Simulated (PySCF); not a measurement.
Isomers of C10H12O, from PBE0-D3(BJ)/def2-SVP geometry optimisation, gas phase in PySCF. One conformer each, no zero-point energy, no frequencies.

Question: Which isomer lies lowest at this level?
A. `[CH2:1]=[C:2]([c:3]1[cH:4][cH:5][cH:6][cH:7][cH:8]1)[C@H:9]([CH3:10])[OH:11]` with C1–C2–C3–C4 -43°, C1–C2–C9–C10 125°, C2–C9–O11–H 70°: A = 2374, B = 684.6, C = 608.2 MHz, dipole 1.57 D
B. `[CH3:1][O:2][c:3]1[c:4]([CH3:5])[cH:6][cH:7][c:8]2[c:9]1[CH2:10][CH2:11]2` with C1–O2–C3–C4 -179°: A = 1493, B = 1187, C = 672.7 MHz, dipole 1.67 D
C. `[CH3:1][CH2:2][CH2:3][c:4]1[cH:5][cH:6][c:7]([CH:8]=[O:9])[cH:10][cH:11]1` with C1–C2–C3–C4 -64°, C2–C3–C4–C5 99°, C6–C7–C8–O9 179°: A = 2859, B = 539.6, C = 511.2 MHz, dipole 3.71 D

Answer: C. That is 4-propylbenzaldehyde, `O=Cc1ccc(CCC)cc1`, 16.7 kcal/mol below the next.

| SMILES | mapped SMILES | E (Eh) | relative (kcal/mol) | relative (kJ/mol) | dipole (D) |
| --- | --- | --- | --- | --- | --- |
| CCCc1ccc(C=O)cc1 | [CH3:1][CH2:2][CH2:3][c:4]1[cH:5][cH:6][c:7]([CH:8]=[O:9])[cH:10][cH:11]1 | -462.66013 | 0.0 | 0.0 | 3.71 |
| C=C(c1ccccc1)[C@H](C)O | [CH2:1]=[C:2]([c:3]1[cH:4][cH:5][cH:6][cH:7][cH:8]1)[C@H:9]([CH3:10])[OH:11] | -462.63346 | 16.7 | 70.0 | 1.57 |
| COc1c(C)ccc2c1CC2 | [CH3:1][O:2][c:3]1[c:4]([CH3:5])[cH:6][cH:7][c:8]2[c:9]1[CH2:10][CH2:11]2 | -462.61916 | 25.7 | 107.5 | 1.67 |

As drawn, the lowest has a C=O bond, which the highest lacks; the highest has a four-membered ring, which the lowest lacks.

Cost: 3 timed runs behind this (PBE0-D3(BJ)/def2-SVP geometry optimisation; inputs of 23 atoms) took 2.3 to 6.3 min of wall time each, on one thread of Arm Neoverse N1 or Intel Xeon Platinum 8488C (where recorded). Some hosts were shared, so the times are rough.
